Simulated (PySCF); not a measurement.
H5B3N3, charge -1, singlet, geometry from GFN2-xTB (a state made from the parent by changing its charge) (in this run its highest filled SCF level lies above zero, so its values depend strongly on the basis, on diffuse functions most of all); PySCF with CCSD(T)/STO-3G.

Input for PySCF:
```python
from pyscf import gto, scf, cc

mol = gto.M(
    atom='''
B    -0.90282042    1.08164098    0.28505070
N    -1.49487242   -0.14062443    0.03058787
B    -0.69616374   -1.23205932   -0.25233251
N     0.76741479   -1.10795947   -0.28538343
B     1.38682116    0.13045991   -0.02837694
N     0.55835230    1.23267596    0.25825577
H    -1.52290935    2.09006731    0.54150788
H    -1.12727750   -2.33937354   -0.48728013
H     1.33487180   -1.92061508   -0.49489597
H     2.58747553    0.24340690   -0.05294456
H     0.97239181    2.13766211    0.44768506
''',
    basis='sto-3g',
    charge=-1,
    verbose=5,
)

mf = scf.RHF(mol)
mf.kernel()

mycc = cc.CCSD(mf)
mycc.conv_tol = 1e-9
mycc.kernel()
et = mycc.ccsd_t()
print('E(CCSD(T)) = %.10f' % (mycc.e_tot + et))
```

What the program printed (banner, timings and long lists left out):

```
PySCF version 2.14.0

[INPUT] verbose = 5
[INPUT] max_memory = 4000
[INPUT] num. atoms = 11
[INPUT] num. electrons = 42
[INPUT] charge = -1
[INPUT] spin (= nelec alpha-beta = 2S) = 0
[INPUT] symmetry False subgroup None
[INPUT] Mole.unit = angstrom
[INPUT] Symbol           X                Y                Z      unit          X                Y                Z       unit  Magmom
[...]
[INPUT] ---------------- BASIS SET ----------------
[INPUT] l, kappa, [nprim/nctr], expnt,             c_1 c_2 ...
[INPUT] B
[...]
                                8.8873622         0.53532814
                                2.405267          0.44463454
[...]
                                0.5198205         0.39951283
                                0.1690618         0.70011547
[...]
                                0.5198205         0.60768372
                                0.1690618         0.39195739
[INPUT] H
[...]
                                0.62391373        0.53532814
                                0.1688554         0.44463454
[INPUT] N
[...]
                                18.052312         0.53532814
                                4.8856602         0.44463454
[...]
                                0.8784966         0.39951283
                                0.2857144         0.70011547
[...]
                                0.8784966         0.60768372
                                0.2857144         0.39195739

nuclear repulsion = 188.810032769161
number of shells = 23
number of NR pGTOs = 105
number of NR cGTOs = 35
basis = sto-3g
ecp = {}

******** <class 'pyscf.scf.hf.RHF'> ********
method = RHF
initial guess = minao
damping factor = 0
level_shift factor = 0
DIIS = <class 'pyscf.scf.diis.CDIIS'>
diis_start_cycle = 1
diis_space = 8
diis_damp = 0
SCF conv_tol = 1e-09
SCF conv_tol_grad = None
SCF max_cycles = 50
direct_scf = True
direct_scf_tol = 1e-13
Set gradient conv threshold to 3.16228e-05
Initial guess from minao.
E1 = -694.3138149774945  E2 = 266.7003718495742  Ecoul = 300.8280607552115  Exc = -34.127688905637285
init E= -238.803410358759
cond(S) = 11.97253979018471
[...]
  mo_energy =
[-15.54413425 -15.54292068 -15.51802114  -7.43562672  -7.43205768
  -7.43129734  -1.66693647  -1.38337015  -1.34458034  -0.80736963
  -0.7963435   -0.68554218  -0.51366001  -0.50084424  -0.48578424
  -0.42127798  -0.36930464  -0.31584192  -0.29112847  -0.28466456
  -0.24900678   0.18430865   0.20205925   0.32668405   0.42143044
   0.47476861   0.48898298   0.53128292   0.53180118   0.66152345
   0.72459822   0.735859     0.77322227   0.8649174    0.90603669]
E1 = -711.815803168258  E2 = 285.7933823273999  Ecoul = 320.22471685226304  Exc = -34.43133452486313
cycle= 1 E= -237.212388071697  delta_E= 1.59  |g|= 0.66  |ddm|= 4.37
[...]
  mo_energy =
[-14.94643185 -14.94634649 -14.48103002  -7.21541005  -7.1072687
  -7.10699061  -0.86197279  -0.81195054  -0.57879044  -0.44857379
  -0.38308617  -0.37503679  -0.29252463  -0.28573602  -0.20897577
  -0.17925983  -0.17778704  -0.061957    -0.03384881   0.1103401
   0.18404201   0.57636617   0.59578078   0.79998304   0.82694646
   0.87354775   0.88144487   0.92706178   0.97278972   1.11333401
   1.124143     1.18418044   1.19082751   1.35850233   1.46855178]
E1 = -708.5628265472502  E2 = 282.3978391755449  Ecoul = 316.426207828372  Exc = -34.02836865282711
cycle= 2 E= -237.354954602544  delta_E= -0.143  |g|= 0.269  |ddm|= 1.23
[...]
  mo_energy =
[-1.50507501e+01 -1.50506634e+01 -1.49000706e+01 -7.15863783e+00
 -7.08763064e+00 -7.08734464e+00 -8.83768162e-01 -8.29319274e-01
 -7.20766224e-01 -4.46209584e-01 -3.99297600e-01 -3.95080428e-01
 -3.06391132e-01 -2.79407064e-01 -2.49115276e-01 -2.09807419e-01
 -1.93965325e-01 -1.29421310e-01 -9.28565914e-02 -9.93332744e-03
  4.46793727e-03  5.62796600e-01  5.71987310e-01  7.60363072e-01
  8.00066422e-01  8.73135425e-01  8.94433723e-01  9.31693730e-01
  9.51706865e-01  1.08568951e+00  1.11401404e+00  1.15240300e+00
[...]
  9.51082111e-01  1.07534007e+00  1.10637686e+00  1.14484059e+00
  1.15068119e+00  1.28160464e+00  1.35141371e+00]
E1 = -709.0809722902034  E2 = 282.89427308029644  Ecoul = 317.018134405427  Exc = -34.12386132513058
cycle= 8 E= -237.376666440746  delta_E= -2.29e-08  |g|= 3.35e-05  |ddm|= 0.000499
[...]
  mo_energy =
[-1.50713367e+01 -1.50712482e+01 -1.48803204e+01 -7.17145493e+00
 -7.10710390e+00 -7.10681223e+00 -8.92869817e-01 -8.37395236e-01
 -7.21314055e-01 -4.51467777e-01 -4.05098614e-01 -4.00791048e-01
 -3.14575581e-01 -2.83338298e-01 -2.58246311e-01 -2.20777545e-01
 -2.02052844e-01 -1.35768148e-01 -1.05209160e-01 -1.04689578e-02
  1.45332040e-03  5.51845138e-01  5.67019862e-01  7.59122644e-01
  7.99122589e-01  8.72491567e-01  8.93046150e-01  9.25220997e-01
  9.51085427e-01  1.07533790e+00  1.10637749e+00  1.14483668e+00
  1.15068166e+00  1.28160313e+00  1.35141378e+00]
E1 = -709.0809719769442  E2 = 282.89427276608234  Ecoul = 317.01812609580327  Exc = -34.12385332972093
cycle= 9 E= -237.3766664417  delta_E= -9.55e-10  |g|= 8.08e-06  |ddm|= 9.7e-05
[...]
  mo_energy =
[-1.50713385e+01 -1.50712501e+01 -1.48803235e+01 -7.17144972e+00
 -7.10710628e+00 -7.10681462e+00 -8.92870292e-01 -8.37395813e-01
 -7.21315756e-01 -4.51467781e-01 -4.05098898e-01 -4.00792192e-01
 -3.14575761e-01 -2.83338338e-01 -2.58247560e-01 -2.20777628e-01
 -2.02052983e-01 -1.35769481e-01 -1.05208862e-01 -1.04704993e-02
  1.45135346e-03  5.51843710e-01  5.67020928e-01  7.59121988e-01
  7.99122564e-01  8.72490938e-01  8.93047315e-01  9.25221049e-01
  9.51084747e-01  1.07533707e+00  1.10637690e+00  1.14483660e+00
  1.15068182e+00  1.28160260e+00  1.35141241e+00]
E1 = -709.0809730359779  E2 = 282.89427382507216  Ecoul = 317.0181263857729  Exc = -34.123852560700755
Extra cycle  E= -237.376666441744  delta_E= -4.39e-11  |g|= 3.59e-06  |ddm|= 1.48e-05
converged SCF energy = -237.376666441744

******** <class 'pyscf.cc.ccsd.CCSD'> ********
CC2 = 0
CCSD nocc = 21, nmo = 35
max_cycle = 50
direct = 0
conv_tol = 1e-09
conv_tol_normt = 1e-05
diis_space = 6
diis_start_cycle = 0
diis_start_energy_diff = 1e+09
Init t2, MP2 energy = -237.658251960911  E_corr(MP2) -0.281585519166662
Init E_corr(CCSD) = -0.281585519173997
cycle = 1  E_corr(CCSD) = -0.309939879390578  dE = -0.0283543602  norm(t1,t2) = 0.087029
cycle = 2  E_corr(CCSD) = -0.326643124456252  dE = -0.0167032451  norm(t1,t2) = 0.0314689
cycle = 3  E_corr(CCSD) = -0.333960157249623  dE = -0.00731703279  norm(t1,t2) = 0.0175528
cycle = 4  E_corr(CCSD) = -0.336531419468428  dE = -0.00257126222  norm(t1,t2) = 0.00620718
cycle = 5  E_corr(CCSD) = -0.336195820200763  dE = 0.000335599268  norm(t1,t2) = 0.00216594
cycle = 6  E_corr(CCSD) = -0.336137708641333  dE = 5.81115594e-05  norm(t1,t2) = 0.000668497
cycle = 7  E_corr(CCSD) = -0.336146021772898  dE = -8.31313157e-06  norm(t1,t2) = 0.000203415
cycle = 8  E_corr(CCSD) = -0.336147133282309  dE = -1.11150941e-06  norm(t1,t2) = 6.17675e-05
cycle = 9  E_corr(CCSD) = -0.336148784857792  dE = -1.65157548e-06  norm(t1,t2) = 2.24078e-05
cycle = 10  E_corr(CCSD) = -0.336149381792613  dE = -5.96934821e-07  norm(t1,t2) = 6.21855e-06
cycle = 11  E_corr(CCSD) = -0.336149598532565  dE = -2.16739952e-07  norm(t1,t2) = 2.14747e-06
cycle = 12  E_corr(CCSD) = -0.336149635882874  dE = -3.7350309e-08  norm(t1,t2) = 8.06378e-07
cycle = 13  E_corr(CCSD) = -0.336149636996866  dE = -1.1139919e-09  norm(t1,t2) = 3.06123e-07
cycle = 14  E_corr(CCSD) = -0.336149628673119  dE = 8.32374714e-09  norm(t1,t2) = 1.38753e-07
Linear dependence found in DIIS error vectors.
cycle = 15  E_corr(CCSD) = -0.33614962554908  dE = 3.12403886e-09  norm(t1,t2) = 5.06959e-08
Linear dependence found in DIIS error vectors.
cycle = 16  E_corr(CCSD) = -0.336149625555729  dE = -6.64873712e-12  norm(t1,t2) = 3.58397e-08
CCSD converged
E(CCSD) = -237.7128160673  E_corr = -0.3361496255557287
CCSD(T) correction = -0.011867896467856
E(CCSD(T)) = -237.7246839638
```
